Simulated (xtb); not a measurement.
xtb input (GFN1-xTB):

```bash
xtb mol.xyz --gfn 1 --sp --chrg 0 --uhf 1
```
mol.xyz:
```
5

Si    -1.57618248    -0.02765166     0.53235007
Ge     0.64526017     0.05102917    -0.21223446
H     -1.72713899    -1.41593366    -0.07183293
H      1.60070679    -1.13683560    -0.49696948
H      1.54466141     1.30695885    -0.09259570
```

Output:

```
           -------------------------------------------------
          |                Calculation Setup                |
           -------------------------------------------------

           -------------------------------------------------
          |                 G F N 1 - x T B                 |
           -------------------------------------------------

        Reference                      10.1021/acs.jctc.7b00118
      * Hamiltonian:
        H0-scaling (s, p, d)           1.850000    2.250000    2.000000
        zeta-weighting                 0.000000
      * Dispersion:
        s8                             2.400000
        a1                             0.630000
        a2                             5.000000
        s9                             0.000000
      * Repulsion:
        kExp                           1.500000
        rExp                           1.000000
      * Coulomb:
        alpha                          2.000000
        third order                    atomic
        anisotropic                    false
      * Halogen bond correction:
        rad-scale                      1.300000
        damping                        0.440000

          ...................................................
          :                      SETUP                      :
          :.................................................:
          :  # basis functions                  26          :
          :  # atomic orbitals                  24          :
          :  # shells                           12          :
          :  # electrons                        11          :
          :  # halogen bonds                     0          :
          :  max. iterations                   250          :
          :  Hamiltonian                  GFN1-xTB          :
          :  restarted?                      false          :
          :  GBSA solvation                  false          :
          :  PC potential                    false          :
          :  electronic temp.          300.0000000     K    :
          :  accuracy                    1.0000000          :
          :  -> integral cutoff          0.2500000E+02      :
          :  -> integral neglect         0.1000000E-07      :
          :  -> SCF convergence          0.1000000E-05 Eh   :
          :  -> wf. convergence          0.2000000E-04 e    :
          :  Broyden damping             0.4000000          :
          :  net charge                          0          :
          :  unpaired electrons                  1          :
          ...................................................

 iter      E             dE          RMSdq      gap      omega  full diag
   1     -4.9801247 -0.498012E+01  0.428E+00    1.58       0.0  T
   2     -5.0106775 -0.305528E-01  0.301E+00    1.30       1.0  T
   3     -5.0327257 -0.220483E-01  0.150E+00    1.41       1.0  T
   4     -5.0445110 -0.117853E-01  0.410E-01    1.36       1.0  T
   5     -5.0445412 -0.302206E-04  0.405E-02    1.36       1.1  T
   6     -5.0445427 -0.143709E-05  0.126E-02    1.36       3.5  T
   7     -5.0445435 -0.835890E-06  0.289E-03    1.36      15.5  T
   8     -5.0445435 -0.143723E-07  0.436E-04    1.36     102.6  T
   9     -5.0445435 -0.479123E-09  0.181E-04    1.36     246.6  T
  10     -5.0445435 -0.130312E-09  0.708E-05    1.36     631.5  T

   *** convergence criteria satisfied after 10 iterations ***

         #    Occupation            Energy/Eh            Energy/eV
      -------------------------------------------------------------
         1        2.0000           -0.6167915             -16.7838
         2        2.0000           -0.5675122             -15.4428
         3        2.0000           -0.4626687             -12.5899
         4        2.0000           -0.4383519             -11.9282
         5        2.0000           -0.3917508             -10.6601
         6        1.0000           -0.3434183              -9.3449 (HOMO)
         7                         -0.2933374              -7.9821 (LUMO)
         8                         -0.2423761              -6.5954
         9                         -0.1966906              -5.3522
        10                         -0.1856301              -5.0513
        11                         -0.1810290              -4.9260
       ...                                ...                  ...
        24                          1.0068779              27.3985
      -------------------------------------------------------------
                  HL-Gap            0.0500809 Eh            1.3628 eV
             Fermi-level           -0.3429813 Eh           -9.3330 eV

 SCC (total)                   0 d,  0 h,  0 min,  0.003 sec
 SCC setup                      ...        0 min,  0.000 sec (  1.494%)
 Dispersion                     ...        0 min,  0.000 sec (  0.979%)
 classical contributions        ...        0 min,  0.000 sec (  0.345%)
 integral evaluation            ...        0 min,  0.001 sec ( 25.934%)
 iterations                     ...        0 min,  0.001 sec ( 31.942%)
 molecular gradient             ...        0 min,  0.001 sec ( 36.199%)
 printout                       ...        0 min,  0.000 sec (  2.930%)

         :::::::::::::::::::::::::::::::::::::::::::::::::::::
         ::                     SUMMARY                     ::
         :::::::::::::::::::::::::::::::::::::::::::::::::::::
         :: total energy              -5.021609511802 Eh    ::
         :: gradient norm              0.023749083888 Eh/a0 ::
         :: HOMO-LUMO gap              1.362771389894 eV    ::
         ::.................................................::
         :: SCC energy                -5.044543537305 Eh    ::
         :: -> electrostatic           0.009088987470 Eh    ::
         :: repulsion energy           0.024208407533 Eh    ::
         :: dispersion energy         -0.001274382031 Eh    ::
         :: halogen bond corr.         0.000000000000 Eh    ::
         :: add. restraining           0.000000000000 Eh    ::
         :: total charge               0.000000000000 e     ::
         :::::::::::::::::::::::::::::::::::::::::::::::::::::

           -------------------------------------------------
          |                Property Printout                |
           -------------------------------------------------

    * Orbital Energies and Occupations

         #    Occupation            Energy/Eh            Energy/eV
      -------------------------------------------------------------
         1        2.0000           -0.6167915             -16.7838
         2        2.0000           -0.5675122             -15.4428
         3        2.0000           -0.4626687             -12.5899
         4        2.0000           -0.4383519             -11.9282
         5        2.0000           -0.3917508             -10.6601
         6        1.0000           -0.3434183              -9.3449 (HOMO)
         7                         -0.2933374              -7.9821 (LUMO)
         8                         -0.2423761              -6.5954
         9                         -0.1966906              -5.3522
        10                         -0.1856301              -5.0513
        11                         -0.1810290              -4.9260
        12                         -0.1382892              -3.7630
        13                         -0.1057600              -2.8779
        14                         -0.0867836              -2.3615
        15                         -0.0736521              -2.0042
        16                         -0.0712294              -1.9383
        17                         -0.0613812              -1.6703
       ...                                ...                  ...
        24                          1.0068779              27.3985
Note: The following floating-point exceptions are signalling: IEEE_DENORMAL
normal termination of xtb
      -------------------------------------------------------------
                  HL-Gap            0.0500809 Eh            1.3628 eV
             Fermi-level           -0.3429813 Eh           -9.3330 eV

  Mulliken/CM5 charges         n(s)   n(p)   n(d)
     1Si    0.17622  0.07938   1.694  1.884  0.246
     2Ge    0.01895 -0.07442   1.460  2.118  0.403
     3H    -0.08431 -0.00903   1.084  0.000  0.000
     4H    -0.05212  0.00520   1.052  0.000  0.000
     5H    -0.05875 -0.00113   1.059  0.000  0.000

Wiberg/Mayer (AO) data.
largest (>0.10) Wiberg bond orders for each atom

 ---------------------------------------------------------------------------
     #   Z sym  total        # sym  WBO       # sym  WBO       # sym  WBO
 ---------------------------------------------------------------------------
     1  14 Si   2.755 --     2 Ge   1.729     3 H    0.899
     2  32 Ge   3.663 --     1 Si   1.729     5 H    0.921     4 H    0.912
                             3 H    0.101
     3   1 H    1.004 --     1 Si   0.899     2 Ge   0.101
     4   1 H    0.998 --     2 Ge   0.912
     5   1 H    0.997 --     2 Ge   0.921
 ---------------------------------------------------------------------------

Topologies differ in total number of bonds
Writing topology from bond orders to xtbtopo.mol

 dipole moment from electron density (au)
     X       Y       Z
   0.0178   0.2387   0.1287  total (Debye):    0.691

           -------------------------------------------------
          | TOTAL ENERGY               -5.021609511802 Eh   |
          | GRADIENT NORM               0.023749083888 Eh/α |
          | HOMO-LUMO GAP               1.362771389894 eV   |
           -------------------------------------------------

------------------------------------------------------------------------
------------------------------------------------------------------------
 total:
 SCF:
```
